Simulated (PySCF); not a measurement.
Order these species by their calculated properties.

Species are written as SMILES; each is one conformer at its optimised geometry, gas phase, non-relativistic unless stated. Electronic properties by PySCF.

The conformers computed, where there is a choice (atom-mapped SMILES and torsion angles):
- `[N:1]#[C:2][SiH2:3][NH:4][SiH3:5]`: C2–Si3–N4–Si5 -179°
- `[CH3:1][C:2]1=[CH:3][O:4][CH:5]=[C:6]([CH2:7][OH:8])[O:9]1`: C5–C6–C7–O8 -14°, H–O8–C7–C6 -60°
- `[CH2:1]=[CH:2][C@@H:3]1[O:4][CH2:5][C@@H:6]1[C:7](=[O:8])[OH:9]`: C1–C2–C3–O4 3°, C5–C6–C7–O8 -6°, H–O9–C7–C6 179°
- `[F:1][C:2]([F:3])([F:4])[c:5]1[cH:6][cH:7][p:8][cH:9][cH:10]1`: F1–C2–C5–C6 132°
- `[CH3:1][Si@@H:2]([PH3+:3])[C:4]([F:5])([F:6])[F:7]`: C1–Si2–C4–F5 128°
- `[CH2:1]=[CH:2][C@@H:3]([CH2:4][F:5])[SiH2:6][PH3+:7]`: C1–C2–C3–C4 132°, C2–C3–C4–F5 74°, C2–C3–Si6–P7 -69°
- `[H]/[N:6]=[C:4](/[CH2:3][O:2][CH3:1])[CH3:5]`: C1–O2–C3–C4 73°, O2–C3–C4–C5 55°

The conformers of `O=COC1=COCCC1` aren't listed.

Problem. Rank by dipole moment, highest first (PBE0/def2-SVPD at GFN2-xTB geometries).
A. `FC(F)(F)c1ccpcc1`
B. `C=C[C@@H]1OC[C@@H]1C(=O)O`
C. `N#C[SiH2]N[SiH3]`
D. `CC1=COC=C(CO)O1`

Solution. C (3.48 D), B (2.46 D), D (1.72 D), A (1.48 D).

Problem. Give the two extremes of that set in atomic units.

Solution. `FC(F)(F)c1ccpcc1`: 0.58 au; `N#C[SiH2]N[SiH3]`: 1.37 au.

Problem. Rank by HOMO–LUMO gap, highest first (PBE0/def2-SVPD at GFN2-xTB geometries).
A. `C=C[C@@H](CF)[SiH2][PH3+]`
B. `N#C[SiH2]N[SiH3]`
C. `CC1=COC=C(CO)O1`
D. `O=COC1=COCCC1`
E. `C=C[C@@H]1OC[C@@H]1C(=O)O`
F. `C[Si@@H]([PH3+])C(F)(F)F`

Solution. F (8.22 eV), E (7.25 eV), B (7.03 eV), A (6.28 eV), D (6.11 eV), C (5.56 eV).

Problem. By how much do the two ends of that ranking differ?

Solution. By 2.66 eV, between `C[Si@@H]([PH3+])C(F)(F)F` and `CC1=COC=C(CO)O1`.

Problem. Rank by electronic spatial extent ⟨r²⟩ about the centre of nuclear charge, highest first (PBE0/def2-SVPD at GFN2-xTB geometries).
A. `FC(F)(F)C1=CC=PC=C1`
B. `N#C[SiH2]N[SiH3]`
C. `C=C[C@@H](CF)[SiH2][PH3+]`
D. `C[Si@@H]([PH3+])C(F)(F)F`
E. `C=C[C@@H]1OC[C@@H]1C(=O)O`
F. `CC1=COC=C(CO)O1`

Solution. A (1695 bohr²), F (1309 bohr²), C (1234 bohr²), D (1150 bohr²), E (1081 bohr²), B (968 bohr²).

Problem. Give the two extremes of that set in Å².

Solution. `N#C[SiH2]N[SiH3]`: 271 Å²; `FC(F)(F)c1ccpcc1`: 475 Å².

Problem. Rank by static isotropic polarisability, highest first (PBE0/def2-SVPD at GFN2-xTB geometries).
A. `C=C[C@@H]1OC[C@@H]1C(=O)O`
B. `C[Si@@H]([PH3+])C(F)(F)F`
C. `C(C1=COC=C(C)O1)O`
D. `FC(F)(F)c1ccpcc1`

Solution. D (93.9 au), C (80.1 au), A (78.0 au), B (73.6 au).

Problem. Give the two extremes of that set as polarisability volumes in Å³.

Solution. `C[Si@@H]([PH3+])C(F)(F)F`: 10.90 Å³; `FC(F)(F)c1ccpcc1`: 13.92 Å³.

Problem. Rank by smallest rotational constant, lowest first (GFN2-xTB).
A. `C[Si@@H]([PH3+])C(F)(F)F`
B. `[H]/N=C(\C)COC`
C. `O1C=C(OC(C)=C1)CO`
D. `C=C[C@@H]1OC[C@@H]1C(=O)O`
E. `FC(F)(F)c1ccpcc1`
F. `N#C[SiH2]N[SiH3]`

Solution. E (0.613 GHz), C (0.863 GHz), A (1.041 GHz), F (1.165 GHz), D (1.220 GHz), B (2.206 GHz).

Problem. By how much do the two ends of that ranking differ?

Solution. By 1.593 GHz, between `[H]/N=C(\C)COC` and `FC(F)(F)c1ccpcc1`.

Problem. Rank by HOMO energy, highest first (PBE0/def2-SVPD at GFN2-xTB geometries).
A. `FC(F)(F)c1ccpcc1`
B. `C=C[C@@H]1OC[C@@H]1C(=O)O`
C. `O=COC1=COCCC1`
D. `N#C[SiH2]N[SiH3]`
E. `C[Si@@H]([PH3+])C(F)(F)F`
F. `CC1=COC=C(CO)O1`
G. `C=C[C@@H](CF)[SiH2][PH3+]`

Solution. F (-5.57 eV), C (-6.42 eV), B (-7.54 eV), A (-7.75 eV), D (-7.97 eV), G (-11.41 eV), E (-13.97 eV).

Cost: 8 timed runs behind this (inputs of 11 to 18 atoms) needed 30 to 62 s of wall time each (median 39 s), on one thread of various Arm Neoverse and Intel Xeon processors (where recorded). Some hosts were shared with other jobs.
